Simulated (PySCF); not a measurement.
Isomers of C3H7N. All species are isolated molecules in the gas phase. One relaxed conformer stands for each flexible species; it need not be the lowest. Strings in code marks are SMILES.

The numbers are results of PBE-D3(BJ)/def2-TZVP // PBE0-D4/def2-TZVP run with PySCF 2.14.0, not measurements. Excitations are Tamm–Dancoff values on a coarser integration grid. The basis has no diffuse functions, so Rydberg states are missing or too high.

| species | HOMO–LUMO gap (eV) | T1 excitation (TDA) (eV) |
|---|---|---|
| `NC1CC1` | 5.93 | 5.74 |
| `C=NCC` (C–N–C–C torsion 122°) | 4.43 | … |
| `C/C=N\C` | 4.34 | … |
| `C=CNC` (C–C–N–C torsion 152°) | … | 3.93 |
| `C/C=C/N` | 4.77 | 4.05 |
| `C/C=C\N` | 4.80 | 4.12 |

Q: Some entries are withheld; supply them.

A: 
- `C=NCC` (C–N–C–C torsion 122°), T1 excitation (TDA) (eV): 3.97
- `C/C=N\C`, T1 excitation (TDA) (eV): 3.92
- `C=CNC` (C–C–N–C torsion 152°), HOMO–LUMO gap (eV): 4.60
